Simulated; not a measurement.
Coupled-cluster diagnostics for Ag(CO)(CN) (AgC₂NO).

Geometry of the singlet (PBE0-D4/def2-SVP):

Cartesian coordinates in Å:
```
Ag 0.002 0.002 -0.003
C 0.213 2.003 -0.317
O 0.328 3.108 -0.488
C -0.210 -1.985 0.313
N -0.333 -3.128 0.495
```

In the def2 sets Ag takes a core potential; there is no spin–orbit coupling. Correlated methods freeze 4 core orbitals; core or outer-core shells of Ag are correlated, in sets that lack core-valence functions.

Q: Estimate the CCSD(T) correlation energy, the shares of MP2 and (T), T1 and the reference's ⟨S²⟩ for: charge 0, singlet, own geometry in def2-TZVPP; and the rough time on 2 threads of AMD EPYC 9R45 on a shared host.

A: 
| state | basis | correlation (eV) | MP2 share (%) | (T) share (%) | T1 | ⟨S²⟩ (pure) | wall time |
| --- | --- | --- | --- | --- | --- | --- | --- |
| charge 0, singlet, own geometry | def2-TZVPP | -38.401 | 98.9 | 4.3 | 0.018 | 0.00 (0.00) | 53 s |
Customary marks for T1 are 0.02 (closed shells), 0.045 (open shells) and about 0.05 (3d metals). T1 stays under 0.02 throughout.
